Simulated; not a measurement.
Species: Sc2Cl6, net charge 0, singlet state. 
Coordinates optimised at B3LYP-D3(BJ)/def2-TZVP:
SMILES: [Cl][Sc]([Cl])[Cl].[Cl][Sc]([Cl])[Cl]
```xyz
8

Sc     1.7801    -0.0260    -0.0071
Sc    -1.7801     0.0260     0.0071
Cl     0.0252     1.7256    -0.0042
Cl     2.9781    -0.0387     1.9201
Cl     2.9627    -0.0479    -1.9437
Cl    -0.0252    -1.7256     0.0042
Cl    -2.9627     0.0479     1.9437
Cl    -2.9781     0.0387    -1.9201
```

Basis-set convergence of Hartree-Fock and MP2 correlation energies (hartree) with the program. Correlated levels leave the core frozen unless marked. Spin-orbit coupling is left out. The frozen core is the preceding noble-gas configuration, with the filled d and f shells of earlier blocks. Non-relativistic.

```json
[
 {"basis": "def2-SVP", "functions": "170", "E(HF)": "-4276.08368", "E(corr, MP2)": "-0.92432"},
 {"basis": "def2-TZVPP", "functions": "380", "E(HF)": "-4277.22783", "E(corr, MP2)": "-1.28602"},
 {"basis": "def2-QZVPP", "functions": "606", "E(HF)": "-4277.33109", "E(corr, MP2)": "-1.40698"}
]
```

Extrapolating the two largest sets (X = 3 and 4) as X^-3: E(corr) = (64·(-1.40698) - 27·(-1.28602))/37 = -1.4952 Eh, an estimate of the basis-set limit. The largest set recovers 94.1 % of it, the smallest 61.8 %.
